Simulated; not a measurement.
Spin states of NbO ([O]=[Nb]). Each multiplicity (2, 4, 6) was relaxed separately from this start (or a copy with other small noise):

```xyz
2

Nb     0.0441    -0.0241    -0.8504
O     -0.0441     0.0241     0.8504
```

Charge 0. Energies are electronic, without zero-point terms. Only these multiplicities were tried. The multiplicity alone is fixed; the spatial state is the one that the search reached.

Results with PBE/def2-TZVP with def2 ECPs (unrestricted):

```json
[
 {"state": "doublet", "ΔE (kcal/mol)": "10.3", "<S²>": "1.61", "point group": "C∞v", "bonding": "same bonds", "Hessian": "minimum"},
 {"state": "quartet", "ΔE (kcal/mol)": "0.0", "<S²>": "3.77", "point group": "C∞v", "bonding": "same bonds", "Hessian": "minimum"},
 {"state": "sextet", "ΔE (kcal/mol)": "94.7", "<S²>": "8.76", "point group": "C∞v", "bonding": "same bonds", "Hessian": "minimum"}
]
```

- doublet: Bonds (Å): Nb1–O2 1.686.
- quartet: Bond lengths (Å): Nb1–O2 1.693.
- sextet: Bonds (Å): Nb1–O2 1.976.

Spin–orbit coupling is left out, which matters for heavy atoms.
doublet: <S²> is 1.61 against 0.75 for a pure state, so the energy is that of a mixture of spin states.
